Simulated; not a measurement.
`C#C[O][GeH2][SiH3]` + CH₃NH₂ → `C[NH][GeH2][SiH3]` + `C#CO`  (ligand exchange at a Ge–O bond)

Gas-phase electronic energies from the program, PBE0-D4/def2-TZVP geometries. CCSD(T)/CBS is the MP2 limit (def2-TZVPP, def2-QZVPP) plus CCSD(T) − MP2 in def2-TZVPP, frozen cores. This one scheme is used for every species. DFT in def2-TZVPP. B3LYP here is the variant with VWN-RPA as its local correlation; programs differ in this. For Ge outer-core shells are correlated without core-valence functions, which leaves a few kJ/mol of doubt a bond. Scalar relativity is left out up to krypton. One conformer a species, not always the lowest.

`C#C[O][GeH2][SiH3]`:

```xyz
11

C    -0.383   -2.295   -0.930
C    -1.000   -1.529   -0.237
O    -1.652   -0.707    0.501
Ge   -0.851    0.913    0.863
Si    1.285    0.899   -0.198
H     0.131   -2.998   -1.538
H    -1.854    1.944    0.322
H    -0.829    0.968    2.399
H     2.123   -0.192    0.351
H     1.127    0.784   -1.667
H     1.902    2.213    0.133
```

CH₃NH₂:

Cartesian coordinates in Å:
```
C -0.082 0.550 0.119
N -0.195 -0.855 -0.236
H 0.934 0.893 0.364
H -0.721 0.758 0.980
H -0.450 1.163 -0.707
H 0.131 -1.441 0.521
H 0.382 -1.067 -1.040
```

`C[NH][GeH2][SiH3]`:

Cartesian coordinates in Å:
```
C 1.193 1.125 1.091
N 1.468 -0.053 0.290
Ge 0.318 -0.438 -1.102
Si -1.958 -0.749 -0.416
H 0.277 1.070 1.698
H 2.029 1.324 1.767
H 1.098 1.996 0.437
H 1.657 -0.859 0.869
H 0.859 -1.714 -1.774
H 0.415 0.752 -2.076
H -2.446 0.441 0.332
H -2.063 -1.935 0.477
H -2.847 -0.961 -1.592
```

`C#CO`:

```xyz
5

C    -0.249   -0.766   -0.768
C     0.082    0.142   -0.061
O     0.470    1.164    0.645
H    -0.545   -1.574   -1.390
H     0.243    1.033    1.573
```

| level | ΔE (kcal/mol) | difference from CCSD(T)/CBS |
| --- | --- | --- |
| PBE0-D4 | 10.3 | 0.0 |
| B3LYP-D4 | 11.6 | 1.3 |
| ωB97X-V | 11.1 | 0.8 |
| ωB97M-V | 11.0 | 0.7 |
| B2PLYP | 11.4 | 1.1 |
| r2SCAN | 11.2 | 0.9 |
| PBE0 | 10.2 | -0.1 |
| B3LYP | 11.4 | 1.1 |
| MP2/def2-TZVPP | 10.8 | 0.5 |
| CCSD/def2-TZVPP | 10.3 | 0.0 |
| CCSD(T)/def2-TZVPP | 10.4 | 0.1 |
| HF/def2-QZVPP | 12.5 | 2.2 |
| MP2/def2-QZVPP | 10.8 | 0.5 |
| SCS-MP2/def2-QZVPP | 11.2 | 0.9 |
| MP2/CBS(def2) | 10.7 | 0.4 |
| CCSD/CBS(def2) | 10.3 | 0.0 |
| CCSD(T)/CBS | 10.3 | 0 |

Largest T1 diagnostic among the species: 0.013.

In def2-TZVPP, CCSD(T) changes the Hartree–Fock value by −1.9 kcal/mol (the triples alone add +0.0 kcal/mol) and MP2 changes it by −1.4 kcal/mol.

CCSD(T)/CBS has its own doubt, a few kJ/mol and more with outer-core shells, so smaller differences from it don't rank the levels.

Wall times of runs on species here (5 to 13 atoms): PBE0-D4/def2-TZVPP single point (4 runs), 0.45 to 4.6 s each; wB97X-V/def2-TZVPP single point (4 runs), 1.1 to 12 s each; wB97M-V/def2-TZVPP single point (4 runs), 1.7 to 16 s each; PBE0-D4/def2-TZVP relaxation (4 runs), 3.5 to 33 s each; PBE0-D4/def2-TZVP vibrational analysis (3 runs), 10 s to 4 min each; CCSD(T)/def2-TZVPP single point (4 runs), 2.7 s to 5.3 min each. They ran on 2 to 4 threads of various AMD EPYC and Arm Neoverse processors (where recorded). Some hosts were shared, so the times are rough. The program was a development build.
